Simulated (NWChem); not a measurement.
# AlH5O; SMILES of its parts O.[AlH3]

```xyz
7

Al     0.0374    -0.7833     0.0247
H      1.2168    -1.2298    -0.9507
H      0.2747    -0.8985     1.6082
H     -1.4731    -0.8911    -0.5081
O      0.1179     1.2734    -0.0349
H      0.2658     1.6282     0.8583
H     -0.7313     1.6321    -0.3444
```
Atoms are numbered in this order, from 1.

All runs use the structure optimised with B3LYP/6-31G* (spherical d).

 Unshifted, non-relativistic core excitations; the lowest 4 roots alone, so stronger bands may lie above.

List the first O K-edge excitations from BHandHLYP/def2-TZVP, restricted-window TDA (NWChem).


```json
[
 {"state": "S1", "energy (eV)": "533.1", "dipole oscillator strength": "0.0175", "leading excitation (squared amplitude)": "1s of atom 5 or its equivalents → LUMO (0.84)"},
 {"state": "S2", "energy (eV)": "534.5", "dipole oscillator strength": "0.0462", "leading excitation (squared amplitude)": "1s of atom 5 or its equivalents → LUMO+2 (0.88)"},
 {"state": "S3", "energy (eV)": "536.6", "dipole oscillator strength": "0.0205", "leading excitation (squared amplitude)": "1s of atom 5 or its equivalents → LUMO+1 (0.67)"},
 {"state": "S4", "energy (eV)": "537.9", "dipole oscillator strength": "0.0094", "leading excitation (squared amplitude)": "1s of atom 5 or its equivalents → LUMO+3 (0.89)"}
]
```
